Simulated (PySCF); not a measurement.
The 16-electron isoelectronic series, non-relativistic

All values are computed (PySCF 2.14, energy differences of UHF-based or UKS calculations, no spin-orbit coupling). Each ion has its own even-tempered basis scaled to its charge (16s10p4d4f for the first); frozen: 1s2. Ionisation energies in eV.

```tsv
ion	configuration	UHF	MP2 (outer shells)	CCSD (outer shells)	CCSD(T) (outer shells)	LDA	PBE	PBE0	NIST (with spin-orbit, Breit and QED)
Hf⁵⁶⁺	[Ne] 3s2 3p4 (3P)	5496.6	5497.6	5497.5	5497.5	5499.8	5501.1	5500.5	5595 ± 5 (t)
W⁵⁸⁺	[Ne] 3s2 3p4 (3P)	5868.3	5869.2	5869.2	5869.2	5871.5	5872.8	5872.2	5970 ± 5 (s)
Os⁶⁰⁺	[Ne] 3s2 3p4 (3P)	6252.0	6253.0	6252.9	6252.9	6255.3	6256.7	6256.0	6376 ± 10 (t)
Pt⁶²⁺	[Ne] 3s2 3p4 (3P)	6647.8	6648.9	6648.8	6648.8	6651.2	6652.6	6651.9	6787 ± 15 (t)
Hg⁶⁴⁺	[Ne] 3s2 3p4 (3P)	7055.7	7056.7	7056.7	7056.7	7059.1	7060.6	7059.9	7211 ± 24 (t)
Pb⁶⁶⁺	[Ne] 3s2 3p4 (3P)	7475.8	7476.8	7476.7	7476.7	7479.2	7480.7	7480.0	7650 ± 40 (t)
Po⁶⁸⁺	[Ne] 3s2 3p4 (3P)	7907.8	7908.7	7908.7	7908.7	7911.2	7912.9	7912.1	8100 ± 50 (t)
Rn⁷⁰⁺	[Ne] 3s2 3p4 (3P)	8352.0	8353.1	8353.0	8353.0	8355.5	8357.2	8356.4	8570 ± 60 (t)
Ra⁷²⁺	[Ne] 3s2 3p4 (3P)	8808.5	8809.4	8809.4	8809.4	8811.9	8813.7	8812.9	9040 ± 70 (t)
Th⁷⁴⁺	[Ne] 3s2 3p4 (3P)	9276.8	9277.8	9277.8	9277.8	9280.3	9282.1	9281.3	9540 ± 90 (t)
```

Each ion has its own basis, so a series isn't perfectly smooth.

NIST values marked (s) are semi-empirical, (t) theoretical. Open shells are high-spin determinants of the terms that Hund's rules give; for the heavier ions, far from LS coupling, these are not the ground levels.

All relativistic terms are absent from the calculated values; where these lie close to NIST, scalar and spin-orbit shifts of opposite sign can cancel.
